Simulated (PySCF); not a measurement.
Calculation: r2SCAN-D4/def2-TZVP run with PySCF. All species are isolated molecules in the gas phase. One relaxed conformer stands for a flexible species; it need not be the lowest. Delta-SCF ions had no search for a lower state. Excitations are Tamm–Dancoff values on a coarser integration grid. The basis has no diffuse functions, so Rydberg states are missing or too high.

Reference species (SMILES): `N=B/C=N\[H]` (neutral, multiplicity 1).

The brightest of the four lowest singlets (TDA) is 5.65 eV and the LUMO is -2.57 eV. The S1–T1 gap (TDA) comes out as 1.05 eV and the vertical ionisation energy (Delta-SCF) comes out as 10.13 eV.

Changed species: `BN=C=N`.

Task: Give the shifts of the brightest of the four lowest singlets (TDA), LUMO, S1–T1 gap (TDA) and vertical ionisation energy (Delta-SCF).

Result: the brightest of the four lowest singlets (TDA) rises by 0.48 eV, to 6.13 eV; the LUMO goes up by 0.48 eV, to -2.09 eV; the S1–T1 gap (TDA) falls by 0.62 eV, to 0.43 eV; the vertical ionisation energy (Delta-SCF) drops by 0.11 eV, to 10.02 eV.
